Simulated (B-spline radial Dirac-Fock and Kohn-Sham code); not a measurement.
**Auger decay of the L3 hole in Md⁺**

System: Md⁺, configuration [Rn] 5f13 6d1 (an excited configuration).

Input of the calculation (task.json; shells as n, l, electrons):

```json
{"items": [{
  "Z": 101,
  "q": 1,
  "cfg": [[1, 0, 2], [2, 0, 2], [2, 1, 6], [3, 0, 2], [3, 1, 6], [3, 2, 10], [4, 0, 2], [4, 1, 6], [4, 2, 10], [4, 3, 14], [5, 0, 2], [5, 1, 6], [5, 2, 10], [5, 3, 13], [6, 0, 2], [6, 1, 6], [6, 2, 1]],
  "A": 258,
  "rrms": 5.8921,
  "do": ["binding", "quiet", "decay"],
  "holes": ["K", "L1", "L2", "L3", "M1", "M2", "M3", "M4", "M5", "N1", "N2", "N3", "N4", "N5", "N6", "N7"]
}]}
```

Launch: `python xray_run.py task.json out`

Method: a relativistic independent-particle model: LDA orbitals of the hole state, radiative multipoles to third order, Auger rates from the Coulomb interaction with a continuum orbital, Dirac-Fock energies. Computed with an atomic code on a B-spline grid. Kinetic energies are configuration averages from the vacuum level; the two-hole energies are estimated from single-hole states.

```
transition  kinetic energy (eV)  width (meV)  share (%)
   L3-M1M3               8255.4          164        3.2
   L3-M2M3               8677.9          281        5.5
   L3-M1M5               9181.3         67.4        1.3
   L3-M2M5               9610.8         84.6        1.7
   L3-M3M3              10130.8          293        5.7
   L3-M3M4              10793.7          337        6.6
   L3-M3M5              11074.7          404        7.9
   L3-M4M4              11451.8         44.9        0.9
   L3-M4M5              11725.3          876       17.2
   L3-M5M5              12003.1          535       10.5
   L3-M2N3              12861.6         49.9        1.0
   L3-M3N1              13702.7         45.0        0.9
   L3-M3N2              13904.7         69.6        1.4
   L3-M3N3              14310.6          128        2.5
   L3-M3N4              14626.2         81.5        1.6
   L3-M3N5              14698.5         96.3        1.9
   L3-M4N3              14978.9         54.2        1.1
   L3-M5N3              15252.4         73.5        1.4
   L3-M4N5              15367.5          148        2.9
   L3-M5N4              15568.6          179        3.5
   L3-M5N5              15642.0          208        4.1
   L3-M5N6                    –         56.8        1.1
   L3-M5N7                    –         47.8        0.9
   L3-M5O5              16561.7         43.7        0.9
```

A dash stands for an energy that rests on an unreliable hole state.

The listed channels hold 86 % of the non-radiative rate. Summed by principal shells, of 5.10 eV in all: LMM 61.4 %, LMN 27.9 %, LMO 6.0 %, LNN 2.9 %, LNO 1.2 %, LMP 0.4 %.
